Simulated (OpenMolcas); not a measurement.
# At V: effect of the active space

* Program: OpenMolcas 26.06
* Method: MS-CASPT2 or its RAS form, IPEA 0.25 Eh, imaginary shift 0.1 Eh
* Basis: ANO-RCC-VTZP
* Scalar Hamiltonian: DKH2, point nucleus
* Spin-orbit coupling: state interaction with AMFI integrals over the reference wave functions, term energies averaged over their components

A. 3 electrons in 4 orbitals (6s 6p); 2S+1 = 4 odd, 1 root; 2S+1 = 2 odd, 11 roots; 2S+1 = 4 even, 3 roots; 2S+1 = 2 even, 9 roots; closed shells correlated: 5d; CASPT2 step roughly 7 core-seconds
B. 3 electrons in 8 orbitals (6s 6p 7s 7p); 2S+1 = 4 odd, 1 root; 2S+1 = 2 odd, 11 roots; 2S+1 = 4 even, 3 roots; 2S+1 = 2 even, 6 roots; closed shells correlated: 5d; CASPT2 step roughly 10 core-seconds
C. 3 electrons in 9 orbitals (RAS2 6s 6p; RAS3 6d, at most 2 electrons); 2S+1 = 4 odd, 1 root; 2S+1 = 2 odd, 11 roots; 2S+1 = 4 even, 3 roots; 2S+1 = 2 even, 9 roots; closed shells correlated: 5d; CASPT2 step about 20 core-seconds

Energies in cm⁻¹ above 6s² 6p ²P°_1/2.

```csv
Level,A,B,C
6s² 6p ²P°_1/2,0.0,0.0,0.0
6s² 6p ²P°_3/2,31870,32430,31930
6s 6p² ⁴P_1/2,97550,104960,98070
6s 6p² ⁴P_3/2,118120,119090,118590
```

Among A to C the level of the table that moves most is 6s 6p² ⁴P_1/2, by 7400 cm-1 (lowest in A, highest in B). Moves below CASPT2's spread within the term are not significant.

Over all roots computed the reference weight is 0.84 to 0.94 in A, 0.82 to 0.94 in B; the roots of lowest weight are the least certain, and an intruder state may touch them. Spin-orbit splittings of 6p shells tend to come out small when the coupling is added on scalar orbitals. Terms of s pⁿ other than that of highest spin mix with s² pⁿ⁻² d, which this space lacks; all of them can be thousands of cm-1 off, and some have no real level of that name (holds for A; B). The run also gave levels led by 6s² 7p, which use shells meant for correlation; these and all levels above them are left out (holds for B). The run also gave levels led by 6s 6p 6d, which use shells meant for correlation; these and all levels above them are left out (holds for C). Some terms mix strongly with configurations of 6d, whose occupation reaches 0.28 (6s 6p² ²D) (holds for C). Only configurations of the active space appear. Levels that lie high or do not pair safely by name in every column are left out.

° marks odd parity.
